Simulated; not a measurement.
Reaction (substitution at a C–O bond): `BOC(C)C` + `[NH2][Hf]([F])([Cl])[Cl]` → `CC(C)[NH][Hf]([F])([Cl])[Cl]` + `BO`

Gas-phase electronic energies from the program, PBE0-D4/def2-TZVP geometries. CBS: MP2 limit from def2 TZ/QZ plus the TZ coupled-cluster correction, frozen cores. This one scheme is used for every species. DFT in def2-TZVPP. HSE06 is defined as in plane-wave codes. Elements past krypton have def2 core potentials. For Hf outer-core shells are correlated without core-valence functions, which leaves a few kJ/mol of doubt a bond. Each species was taken in one conformer, which may not be the lowest.

`BOC(C)C`:

```xyz
14

B     2.156   -0.527    0.327
O     0.854   -0.786    0.161
C    -0.116    0.247   -0.023
C    -0.753    0.064   -1.383
C    -1.118    0.165    1.107
H     2.554    0.610    0.326
H     2.885   -1.465    0.474
H     0.403    1.213    0.013
H    -1.506    0.836   -1.557
H    -0.004    0.128   -2.174
H    -1.238   -0.913   -1.445
H    -1.613   -0.809    1.104
H    -1.879    0.940    0.998
H    -0.626    0.299    2.072
```

`[NH2][Hf]([F])([Cl])[Cl]`:

Z-matrix (Å, degrees):
```
Hf
F 1 1.892
Cl 1 2.349 2 111.9
N 1 2.001 2 105.6 3 -118.5
Cl 1 2.349 2 111.9 3 123.0
H 4 1.011 1 125.8 2 179.9
H 4 1.011 1 125.2 2 -0.2
```

`CC(C)[NH][Hf]([F])([Cl])[Cl]`:

Cartesian coordinates in Å:
```
C -1.455 -1.373 0.264
C -0.516 -0.263 0.707
C -0.985 1.093 0.209
N 0.846 -0.510 0.245
Hf 2.069 0.567 -0.913
F 1.110 1.184 -2.435
Cl 2.823 2.440 0.299
Cl 3.837 -0.867 -1.481
H -2.463 -1.207 0.654
H -1.509 -1.413 -0.827
H -1.112 -2.346 0.623
H -0.507 -0.235 1.805
H -0.322 1.894 0.553
H -1.985 1.316 0.584
H -1.031 1.115 -0.884
H 1.198 -1.394 0.598
```

`BO`:

```xyz
5

B    -0.260    0.103   -0.315
O     0.795    0.246    0.512
H    -0.418    0.955   -1.140
H    -0.995   -0.842   -0.212
H     0.877   -0.463    1.155
```

Is it downhill or uphill in electronic energy at CCSD(T)/CBS, and by how much? (Estimate.)

The program gave: Downhill: ΔE = -2.0 kcal/mol.

What do these levels give: PBE-QIDH, PBE0, r2SCAN0, HSE06, BHLYP, CAM-B3LYP, LC-ωPBE, SCS-MP2/def2-TZVPP, CCSD/def2-TZVPP, MP2/def2-QZVPP, SCS-MP2/def2-QZVPP, MP2/CBS(def2)? (An estimate is asked.)

The program gave: PBE-QIDH -1.9, PBE0 0.0, r2SCAN0 -0.3, HSE06 0.0, BHLYP 1.5, CAM-B3LYP 1.7, LC-ωPBE 0.3, SCS-MP2/def2-TZVPP -2.7, CCSD/def2-TZVPP -1.9, MP2/def2-QZVPP -3.7, SCS-MP2/def2-QZVPP -2.3, MP2/CBS(def2) -3.5 kcal/mol.

Largest T1 diagnostic among the species: 0.014.

At CCSD(T), def2-SVP lies −2.5 kcal/mol from the extrapolated value and def2-TZVPP −0.6 kcal/mol. Leaving LDA and LC-ωPBE aside and taking each functional with its dispersion term where it has one, the values, not all of them listed here, spread over 2.2 kcal/mol, from PBE-QIDH to CAM-B3LYP-D4. LDA lies −1.6 kcal/mol from PBE without D4.

Wall-clock times of runs on species here (5 to 16 atoms): PBE0-D4/def2-TZVPP single point (4 runs), 0.65 to 3.2 s each on 2 to 4 threads, plus one NVIDIA H100 GPU for one of the runs; LC-wPBE/def2-TZVPP single point, 3.2 s on one NVIDIA H100 GPU, with 2 threads; CCSD(T)/def2-SVP single point (4 runs), 0.3 to 7 s each on 2 to 4 threads, plus one NVIDIA H100 GPU for one of the runs; MP2/def2-QZVPP single point (3 runs), 7 to 31 s each on 2 to 4 threads, plus one NVIDIA H100 GPU for one of the runs; CCSD(T)/def2-QZVPP single point, 37 s on 2 threads; PBE0-D4/def2-TZVP vibrational analysis (4 runs), 13 s to 2.8 min each on 2 to 4 threads, plus one NVIDIA H100 GPU for one of the runs. They ran on AMD EPYC 7R13 or Intel Xeon Platinum 8259CL (where recorded). Some hosts and some GPUs were shared with other jobs. The program was a development build.
